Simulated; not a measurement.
CH5AlN2, SMILES `C=[N][AlH][NH2]`. Total charge 0; spin multiplicity 1. All single points use the PBE0-D4/def2-TZVP geometry. It is one conformer, not always the lowest.

```xyz
9

C     0.162    1.015    1.903
N     0.142    0.230    0.941
Al    0.121   -0.911   -0.388
N    -0.327   -0.348   -2.001
H    -0.718    1.197    2.543
H     1.061    1.587    2.188
H     0.501   -2.417   -0.127
H    -0.581    0.594   -2.247
H    -0.361   -0.944   -2.811
```

(1) What is the dipole moment at PBE/def2-TZVPP? (Estimate.)

(2) And with r2SCAN, B3LYP, ωB97M-V? (An estimate is asked.)

(3) Give the Mulliken charges with PBE, ωB97M-V, B3LYP in def2-TZVPP. (An estimate is asked.)

## Answers

(1) The program gave: 1.26 D, with components (-0.31, 1.21, -0.22) D in this frame, pointing from negative to positive charge.

(2) Computed: r2SCAN 1.30 D, B3LYP 1.23 D, ωB97M-V 1.25 D.

(3) Computed: 
| atom | PBE | ωB97M-V | B3LYP |
| --- | --- | --- | --- |
| C1 | -0.05 | -0.03 | -0.05 |
| N2 | -0.21 | -0.31 | -0.28 |
| Al3 | 0.35 | 0.44 | 0.46 |
| N4 | -0.41 | -0.39 | -0.43 |
| H5 | 0.08 | 0.10 | 0.09 |
| H6 | 0.08 | 0.10 | 0.09 |
| H7 | -0.12 | -0.12 | -0.14 |
| H8 | 0.14 | 0.11 | 0.13 |
| H9 | 0.14 | 0.10 | 0.13 |

B3LYP here is the variant with VWN-RPA as its local correlation; programs differ in this.

Wall-clock times of runs on this molecule (9 atoms): PBE0-D4/def2-TZVPP single point, 2.9 s; B97M-V/def2-TZVPP single point, 10 s; wB97M-V/def2-TZVPP single point, 12 s; PBE0-D4/def2-TZVP relaxation, 24 s; PBE0-D4/def2-TZVP vibrational analysis, 2 min. They ran on 2 threads of Arm Neoverse V1. The hosts were shared, so the times are rough. The program was a development build.
